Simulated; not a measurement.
Program: an electronic-structure code. Geometries: PBE0-D4/def2-TZVP. ΔE: electronic, gas phase. CCSD(T)/CBS is the MP2 limit (def2-TZVPP, def2-QZVPP) plus CCSD(T) − MP2 in def2-TZVPP, frozen cores. Functionals use def2-TZVPP. B3LYP here is the variant with VWN-RPA as its local correlation; programs differ in this. For Ge outer-core shells are correlated without core-valence functions, which leaves a few kJ/mol of doubt a bond. Scalar relativity is left out up to krypton. One conformer a species, not always the lowest.

Consider the formal exchange of groups at a Ge–C bond: `C#CC[CH2][GeH3]` + `C[SiH2]F` → `F[SiH2][CH2][GeH3]` + `C#CCC`.

```
             level  ΔE (kJ/mol)
             B3LYP        -10.1
SCS-MP2/def2-QZVPP        -11.2
```

**Question.** What does CCSD(T)/CBS give? (Estimate.)

**Answer.** Computed: -11.2 kJ/mol. The listed levels differ from it by 1.1, 0.0 kJ/mol.

Largest T1 diagnostic among the species: 0.011.

CCSD(T)/CBS has its own doubt, a few kJ/mol and more with outer-core shells, so smaller differences from it don't rank the levels.

Wall times of runs on species here: PBE0-D4/def2-TZVP vibrational analysis (3 runs), 59 s to 2.2 min each. They ran on 2 to 4 threads of AMD EPYC 7R13 or Arm Neoverse V1 (where recorded). Some shared hosts; development build.
